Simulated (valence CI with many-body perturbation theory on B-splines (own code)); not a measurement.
## E1 line list for Es⁶⁷⁺

Computed by configuration interaction combined with many-body perturbation theory (CI+MBPT): four valence electrons over a frozen Dirac-Fock core [Ar] 3d10, radial functions for each j: 11 s, 11 p, 10 d, 8 f, 5 g, 2 h, with the one-electron correlation potential Σ1 (screened to all orders), the two-electron term Σ2, the three-electron term Σ3, Breit, model QED; selected single and double excitations, second order for the rest, scaled by the run's own slope (own B-spline code, finite nucleus).

No measured spectrum was set against this ion. As an estimate, large intervals hold to a few tenths of a per cent, small ones and those within an open d or f shell to about a per cent. Among the levels kept, up to 540 cm⁻¹ of a level comes from second order outside the variational space, and about a tenth of that is noise between levels of different J, which matters for small intervals.

Lines 101 to 150 of 550 in falling wavelength, among levels below 14767 × 10³ cm⁻¹, chosen from the strongest by gf and those to the six lowest levels. Wavelengths and rates use the calculated energies. Electric multipoles are in the length gauge, E1 and E2 with the static RPA response of the core. Weak lines are less certain than strong ones. Lines between different terms over intervals too small for the method are left out, as are lines whose strength nearly cancels. Where a level lies close to another of its J and parity, the split of strength between their lines is uncertain. The highest levels of a list are the least certain.

Levels are named by their leading jj configuration (3d3/2^4 stands for four electrons in 3d with j = 3/2), which in mixed levels can hold well under half, so a name can repeat and another be missing. Letters in brackets count levels of one name in rising energy.

| λ vac (nm) | Upper | Lower | A (s⁻¹) | S (a.u.) |
| --- | --- | --- | --- | --- |
| 4.212 | (4s 4p1/2 4p3/2 4f7/2) J=3 [b] | (4s 4p1/2 4p3/2 4d5/2) J=2 [b] | 9.37e+10 | 2.42e-02 |
| 4.211 | (4s 4p1/2 4p3/2 4f7/2) J=4 [b] | (4s 4p1/2 4p3/2 4d5/2) J=3 [b] | 1.74e+11 | 5.78e-02 |
| 4.198 | (4s^2 4p3/2^2) J=0 | (4s 4p1/2^2 4p3/2) J=1 | 1.33e+09 | 4.84e-05 |
| 4.196 | (4s^2 4p1/2 4f7/2) J=3 | (4s^2 4p1/2 4d5/2) J=2 | 5.35e+11 | 1.36e-01 |
| 4.187 | (4s 4p1/2 4p3/2 4f7/2) J=3 [a] | (4s 4p1/2 4p3/2 4d5/2) J=2 [a] | 3.21e+11 | 8.13e-02 |
| 4.174 | (4s 4p1/2 4p3/2 4f7/2) J=2 [b] | (4s 4p1/2 4p3/2 4d5/2) J=2 [c] | 1.38e+11 | 2.49e-02 |
| 4.171 | (4s 4p1/2^2 4f7/2) J=4 | (4s 4p1/2^2 4d5/2) J=3 | 4.10e+11 | 1.32e-01 |
| 4.170 | (4s 4p1/2 4p3/2 4f7/2) J=4 [c] | (4s 4p1/2 4p3/2 4d5/2) J=4 [c] | 6.84e+10 | 2.20e-02 |
| 4.169 | (4s 4p1/2 4p3/2 4f7/2) J=3 [b] | (4s 4p1/2 4p3/2 4d5/2) J=3 [b] | 1.00e+11 | 2.51e-02 |
| 4.164 | (4s 4p1/2 4p3/2 4f7/2) J=5 [c] | (4s 4p1/2 4p3/2 4d5/2) J=4 [c] | 2.54e+11 | 9.96e-02 |
| 4.154 | (4s^2 4d3/2 4f7/2) J=4 | (4s^2 4d3/2 4d5/2) J=3 | 3.33e+11 | 1.06e-01 |
| 4.153 | (4s^2 4p3/2 4f7/2) J=3 | (4s^2 4p3/2 4d5/2) J=2 | 4.73e+11 | 1.17e-01 |
| 4.132 | (4s 4p1/2 4p3/2 4f7/2) J=4 [c] | (4s 4p1/2 4p3/2 4d5/2) J=3 [c] | 6.87e+10 | 2.15e-02 |
| 4.119 | (4s 4p1/2 4p3/2 4f7/2) J=3 [c] | (4s 4p1/2 4p3/2 4d5/2) J=3 [c] | 1.15e+11 | 2.79e-02 |
| 4.114 | (4s 4p1/2 4p3/2 4f7/2) J=2 [b] | (4s 4p1/2 4p3/2 4d5/2) J=2 [b] | 1.56e+11 | 2.69e-02 |
| 4.104 | (4s 4p1/2 4p3/2 4f7/2) J=4 [d] | (4s 4p1/2 4p3/2 4d5/2) J=3 [c] | 4.41e+11 | 1.35e-01 |
| 4.093 | (4s^2 4p3/2^2) J=2 | (4s 4p1/2^2 4p3/2) J=2 | 1.06e+09 | 1.79e-04 |
| 4.057 | (4s 4p1/2 4p3/2 4f7/2) J=6 | (4s 4p1/2 4p3/2 4d5/2) J=5 | 4.81e+11 | 2.06e-01 |
| 4.042 | (4s 4p1/2 4p3/2 4f7/2) J=4 [c] | (4s 4p1/2 4p3/2 4d5/2) J=4 [b] | 7.17e+10 | 2.10e-02 |
| 4.040 | (4s^2 4p3/2 4f7/2) J=5 | (4s^2 4p3/2 4d5/2) J=4 | 6.52e+11 | 2.34e-01 |
| 4.036 | (4s 4p1/2 4p3/2 4f7/2) J=5 [c] | (4s 4p1/2 4p3/2 4d5/2) J=4 [b] | 2.47e+11 | 8.81e-02 |
| 4.027 | (4s 4p1/2 4p3/2 4f7/2) J=2 [a] | (4s 4p1/2 4p3/2 4d5/2) J=2 [a] | 1.60e+11 | 2.57e-02 |
| 4.026 | (4s 4p1/2 4p3/2 4f7/2) J=5 [a] | (4s 4p1/2 4p3/2 4d5/2) J=4 [a] | 5.69e+11 | 2.02e-01 |
| 4.012 | (4s^2 4p3/2 4f7/2) J=4 | (4s^2 4p3/2 4d5/2) J=4 | 1.72e+11 | 4.92e-02 |
| 4.001 | (4s 4p1/2 4p3/2 4f7/2) J=5 [b] | (4s 4p1/2 4p3/2 4d5/2) J=5 | 1.88e+11 | 6.54e-02 |
| 3.996 | (4s^2 4p3/2 4f7/2) J=2 | (4s^2 4p3/2 4d5/2) J=2 | 2.79e+11 | 4.39e-02 |
| 3.966 | (4s 4p1/2 4p3/2 4f7/2) J=4 [d] | (4s 4p1/2 4p3/2 4d5/2) J=3 [b] | 1.09e+11 | 3.02e-02 |
| 3.945 | (4s 4p1/2 4p3/2 4f5/2) J=4 [c] | (4s 4p1/2 4p3/2 4d5/2) J=4 [a] | 1.11e+11 | 3.03e-02 |
| 3.866 | (4s 4p1/2 4d5/2^2) J=2 [a] | (4s 4p1/2 4p3/2 4d5/2) J=1 [c] | 1.55e+11 | 2.21e-02 |
| 3.807 | (4s 4p1/2 4d3/2 4d5/2) J=4 [b] | (4s 4p1/2 4p3/2 4d3/2) J=3 [c] | 9.27e+10 | 2.27e-02 |
| 3.785 | (4s 4p1/2 4d3/2 4d5/2) J=3 [d] | (4s 4p1/2 4p3/2 4d3/2) J=2 [d] | 1.25e+11 | 2.34e-02 |
| 3.783 | (4s 4p1/2 4p3/2 4d5/2) J=2 [b] | (4s 4p1/2 4p3/2^2) J=2 [b] | 1.73e+11 | 2.32e-02 |
| 3.773 | (4s 4p1/2 4d5/2^2) J=4 [a] | (4s 4p1/2 4p3/2 4d5/2) J=3 [c] | 3.98e+11 | 9.50e-02 |
| 3.769 | (4s 4p1/2 4d5/2^2) J=3 [a] | (4s 4p1/2 4p3/2 4d5/2) J=2 [d] | 4.70e+11 | 8.70e-02 |
| 3.768 | (4s 4p1/2 4d3/2 4d5/2) J=3 [b] | (4s 4p1/2 4p3/2 4d3/2) J=3 [c] | 1.31e+11 | 2.43e-02 |
| 3.760 | (4s 4p1/2 4d5/2^2) J=2 [a] | (4s 4p1/2 4p3/2 4d5/2) J=1 [b] | 2.56e+11 | 3.36e-02 |
| 3.751 | (4s 4p1/2 4d3/2 4d5/2) J=4 [b] | (4s 4p1/2 4p3/2 4d3/2) J=3 [b] | 1.35e+11 | 3.17e-02 |
| 3.745 | (4s 4p1/2 4d3/2 4d5/2) J=4 [a] | (4s 4p1/2 4p3/2 4d3/2) J=4 | 9.03e+10 | 2.11e-02 |
| 3.734 | (4s 4p1/2 4p3/2 4d5/2) J=2 [c] | (4s 4p1/2 4p3/2^2) J=2 [b] | 1.95e+11 | 2.51e-02 |
| 3.717 | (4s 4p1/2 4d5/2^2) J=1 [a] | (4s 4p1/2 4p3/2 4d5/2) J=2 [e] | 3.07e+11 | 2.33e-02 |
| 3.709 | (4s 4p1/2 4d5/2^2) J=3 [b] | (4s 4p1/2 4p3/2 4d5/2) J=2 [e] | 1.21e+12 | 2.13e-01 |
| 3.707 | (4s 4p1/2 4d5/2^2) J=4 [b] | (4s 4p1/2 4p3/2 4d5/2) J=3 [d] | 1.71e+12 | 3.86e-01 |
| 3.706 | (4s 4p1/2 4d5/2^2) J=2 [b] | (4s 4p1/2 4p3/2 4d5/2) J=3 [d] | 2.81e+11 | 3.53e-02 |
| 3.702 | (4s^2 4d3/2 4f5/2) J=3 | (4s 4p1/2 4p3/2 4d5/2) J=2 [e] | 7.28e+11 | 1.28e-01 |
| 3.699 | (4s 4p1/2 4d3/2 4d5/2) J=2 [e] | (4s 4p1/2 4p3/2 4d3/2) J=2 [d] | 2.18e+11 | 2.72e-02 |
| 3.699 | (4s 4p1/2 4d5/2^2) J=5 | (4s 4p1/2 4p3/2 4d5/2) J=4 [c] | 9.50e+11 | 2.61e-01 |
| 3.687 | (4s 4p1/2 4d5/2^2) J=2 [b] | (4s 4p1/2 4p3/2 4d5/2) J=2 [d] | 5.07e+11 | 6.27e-02 |
| 3.679 | (4s 4p1/2 4d5/2^2) J=3 [b] | (4s 4p1/2 4p3/2 4d5/2) J=3 [d] | 1.60e+11 | 2.75e-02 |
| 3.669 | (4s^2 4d5/2^2) J=2 | (4s^2 4p3/2 4d5/2) J=1 | 8.63e+11 | 1.05e-01 |
| 3.667 | (4s 4p1/2 4d3/2 4d5/2) J=2 [e] | (4s 4p1/2 4p3/2 4d3/2) J=1 [d] | 1.60e+11 | 1.95e-02 |

Timing: the calculation behind this took 2.6 min of wall time on one thread of Arm Neoverse V2. The host was shared, so the time is rough.
